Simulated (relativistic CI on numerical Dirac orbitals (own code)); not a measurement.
Calculated at this level of theory: Dirac-Coulomb-Breit CI, separate exchange-only KLI orbitals for each configuration, model QED (radiative potential, 1s self-energy scaled to tabulated hydrogen-like ionisation energies), unscaled Slater integrals (own radial code, finite nucleus).

The strongest absorption lines from the ground level of an ion, among the configurations computed and to levels below about 654 eV (vacuum wavelength in Å, gf): 21.886 (0.23), 35.199 (11), 35.469 (6.4), 37.271 (7.7), 37.600 (1.1), 40.695 (0.28), 42.995 (0.28), 43.401 (0.55).

(1) Which ion is it?
A. Rn39+
B. Hg33+
C. Rn37+
D. Bi36+

Results:

(1) A. Rn39+ has 47 electrons and the ground level 4s²4p⁶4d¹⁰4f ²F°5/2; the strongest line goes to 4s²4p⁶4d⁹4f² ²F5/2. The pattern of lines fixes the number of electrons, and along that sequence the line energies rise steadily with the charge (about as its square where n changes within one kind of shell, about linearly where n is kept but much faster in heavy ions where fine structure, which grows about as Z⁴, sets the gap, and irregularly where shells cross), which fixes Z. Configurations outside the model, such as inner-shell arrays, can give stronger lines. At this charge energies of transitions that change n are usually good to better than 1 %, and those within a shell (Δn = 0) to a few per cent.

LS names give the leading component of a level, which can be under half, so a name can repeat, a term be missing and a line seem to break the LS rules.

Run time: the run behind this took 1.2 s (wall time) on one thread (processor not recorded).
